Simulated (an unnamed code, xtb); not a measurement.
One start relaxed at several levels (xtb for GFN2-xTB, else the unnamed code in def2-TZVP; correlated levels with the program's default frozen cores; the unnamed code runs restricted): C2H7AlO (intended: SMILES CC[O][AlH2]), positions of C2 and O3 exchanged.

```xyz
11

C     -0.8406    -0.9930     1.2281
C     -0.4639     0.1408    -0.8369
O      0.1133    -0.1305     0.4157
Al     0.6847     1.1929    -1.8451
H     -1.0324    -1.9503     0.6985
H     -0.3946    -1.2139     2.2209
H     -1.8033    -0.4591     1.3765
H      1.0703    -0.6891     0.2984
H      0.2940     0.8125     0.9811
H      0.5972     2.7845    -1.7504
H      1.7754     0.5052    -2.7868
```
Charge 0, spin multiplicity 1.

MP2 started from a stationary point reached with PBE0-D3(BJ)/def2-TZVP. Bonds lost and formed are counted against the intended structure, not against the start shown. Bonds are judged by distance (1.2 times the sum of covalent radii, 1.32 for bridging hydrogen, 1.5 where pieces are held stiffly; atoms across a flat four-ring of two O, N, S or halogen bridges, and doubly bridged s-block atoms, are not joined).

```
level                                                    first stationary point  lowering from it (kcal/mol)                                                                                         final structure  point group  Al–C bonds (Å)   C–O bonds (Å)  Al–H bonds (Å)  lowest mode (cm⁻¹)  rough cost (core-s, shared machine)
--------  ---------------------------------------------------------------------  ---------------------------  ------------------------------------------------------------------------------------------------------  -----------  --------------  --------------  --------------  ------------------  -----------------------------------
GFN2-xTB                                                                minimum                          0.0  lost C–C, C–H, C–H, Al–H …; formed C–O, C–Al, C–H, C–H … (bonds: 1 Al–C, 2 Al–H, 1 Al–O, 5 C–H, 2 C–O)           Cs           2.153  1.411 to 1.528           1.539                 132                                    -
PBE       very flat minimum (lowest mode 19 cm⁻¹; its symmetry is not resolved)                          0.0                               complex of C2H5AlO + H2 (closest contact O···H 3.0 Å), CO[C][AlH2].[H][H]           Cs           1.854  1.255 to 1.511           1.590                  19                                  400
PBE0                                                                    minimum                          0.0                 lost C–C, C–H, O–Al; formed C–O, C–Al, O–H (bonds: 1 Al–C, 2 Al–H, 4 C–H, 2 C–O, 1 H–O)           C1           1.839  1.446 to 1.535  1.580 to 1.638                 114                                  400
MP2                                                                     minimum                          0.0                 lost C–C, C–H, O–Al; formed C–O, C–Al, O–H (bonds: 1 Al–C, 2 Al–H, 4 C–H, 2 C–O, 1 H–O)           C1           1.850  1.457 to 1.538  1.574 to 1.624                 110       800 (from a pre-relaxed start)
```

GFN2-xTB: Another start of this set ends 81.0 kcal/mol lower at this level (the intended structure, SMILES CC[O][AlH2]; C1).
PBE: Another start of this set ends 117.7 kcal/mol lower at this level (the intended structure, SMILES CC[O][AlH2]; C1).
PBE: The multiplicity was held at 1; other spin states were not compared, and one may lie lower.
PBE: Distances between the pieces and their soft modes are only loosely converged.
PBE0: Another start of this set ends 111.1 kcal/mol lower at this level (the intended structure, SMILES CC[O][AlH2]; C1).
MP2: Another start of this set also ends far lower at this level (the intended structure, SMILES CC[O][AlH2]; C1).
